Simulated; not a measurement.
Q: All-electron atom: neutral nobelium in [Rn] 5f14 6d2 (not the ground configuration). Method: scalar-relativistic Kohn-Sham, PBE, spin-polarised, spherical densities, point nucleus; open shells are filled with parallel spins first (spin-orbit coupling, left out, can overturn this in heavy ions); computed with a radial shooting solver on a logarithmic mesh with Libxc functionals. Some entries of the table are withheld. Estimate them.

| orbital | occ. | eigenvalue (Ry) | <1/r> (bohr^-1) | <r^2> (bohr^2) |
|---|---|---|---|---|
| 1s down | 1 | -11059.77 | 151.4 | 0.0001914 |
| 1s up | 1 | -11059.77 | 151.4 | 0.0001914 |
| 2s up | 1 | -2154.637 | 35.68 | 0.002822 |
| 2s down | 1 | -2154.637 | 35.68 | 0.002822 |
| 2p up | 3 | -1709.115 | 27.63 | 0.002707 |
| 2p down | 3 | -1709.115 | 27.63 | 0.002707 |
| 3s down | 1 | -560.9650 | 12.96 | 0.01817 |
| 3s up | 1 | -560.9646 | 12.96 | 0.01817 |
| 3p down | 3 | -440.3127 | 10.75 | 0.02052 |
| 3p up | 3 | -440.3123 | 10.75 | 0.02052 |
| 3d down | 5 | -353.3272 | 9.832 | 0.01727 |
| 3d up | 5 | -353.3271 | 9.832 | 0.01727 |
| 4s up | 1 | -150.9320 | 5.674 | 0.08212 |
| 4s down | 1 | -150.9319 | 5.674 | 0.08212 |
| 4p up | 3 | -111.7778 | 4.814 | 0.09939 |
| 4p down | 3 | -111.7777 | 4.814 | 0.09939 |
| 4d up | 5 | -78.62237 | 4.337 | 0.1073 |
| 4d down | 5 | -78.62219 | 4.337 | 0.1073 |
| 4f down | 7 | -45.52594 | 3.996 | 0.1006 |
| 4f up | 7 | -45.52588 | 3.996 | 0.1006 |
| 5s down | 1 | -34.86161 | 2.636 | 0.3316 |
| 5s up | 1 | -34.86137 | 2.636 | 0.3316 |
| 5p down | 3 | -22.25627 | 2.217 | 0.4331 |
| 5p up | 3 | -22.25542 | 2.217 | 0.4331 |
| 5d down | 5 | -10.80162 | (1) | 0.5821 |
| 5d up | 5 | -10.80041 | (2) | 0.5822 |
| 6s up | 1 | -4.73606 | 1.106 | 1.626 |
| 6s down | 1 | -4.72693 | 1.108 | 1.619 |
| 6p up | 3 | -1.92704 | 0.8218 | 2.806 |
| 6p down | 3 | -1.89929 | 0.8270 | 2.771 |
| 5f up | 7 | -0.45902 | 1.275 | 1.431 |
| 5f down | 7 | -0.45186 | 1.282 | 1.394 |
| 6d up | 2 | (3) | 0.3236 | 24.48 |

A: 
(1) 5d down <1/r> (bohr^-1): 1.865
(2) 5d up <1/r> (bohr^-1): 1.865
(3) 6d up eigenvalue (Ry): -0.07888

The calculation behind this took 0.55 s of wall time on one thread (processor not recorded).
